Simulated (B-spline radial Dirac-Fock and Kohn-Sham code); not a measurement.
Z = 94 (plutonium), transition energy 2000 keV. Model: a Dirac-Hartree-Slater potential of the neutral atom with a Latter tail (no hole, which puts coefficients of high multipoles low close above an edge), finite nucleus with surface currents. Program: a radial finite-basis atomic code. Subshells that would emit electrons below 1 keV are left out, and so is internal pair formation.

Task: A pure transition shows α(K) = 0.0137, L1/L2 = 7.27 and L1/L3 = 165. What is its multipolarity?
A. M1
B. E2
C. E1
D. M2
E. M3
F. E4
G. E3
H. M4

Result: D. For comparison, α(K), L1/L2, L1/L3 are E1 0.00104, 12.4, 28.6; E2 0.00274, 5.36, 39.4; E3 0.00544, 3.19, 41.7; E4 0.00918, 2.30, 37.5; M1 0.00573, 8.50, 184; M3 0.0216, 5.82, 75.0; M4 0.0314, 4.78, 34.3.

Values without a named source are computed, but for edge energies of neutral atoms, which are taken from tables.
